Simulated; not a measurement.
Consider the redistribution: `COB(N)O[SiH3]` + `BCOC` → `COB(N)OC` + `BCO[SiH3]`.

Isolated molecules relaxed with PBE0-D4/def2-TZVP; ΔE leaves out vibrations. CBS: MP2 limit from def2 TZ/QZ plus the TZ coupled-cluster correction, frozen cores. Functionals use def2-TZVPP. One conformer a species, not always the lowest.

```tsv
level	ΔE (eV)
ωB97X-V	0.21
CCSD/CBS(def2)	0.22
```

**Question.** What does CCSD(T)/CBS give? (Estimate.)

**Answer.** The calculation gave: +0.21 eV. The listed levels differ from it by 0.00, 0.01 eV.

Largest T1 diagnostic among the species: 0.011.

CCSD(T)/CBS has its own doubt, a few kJ/mol and more with outer-core shells, so smaller differences from it don't rank the levels.

Wall-clock times of runs on species here: CCSD(T)/def2-TZVPP single point (4 runs), 6.5 s to 4.2 min each. They ran on 2 to 8 threads of various AMD EPYC, Arm Neoverse and Intel Xeon processors, plus one NVIDIA H100 GPU for one of the runs. Shared hosts and GPUs; development build.
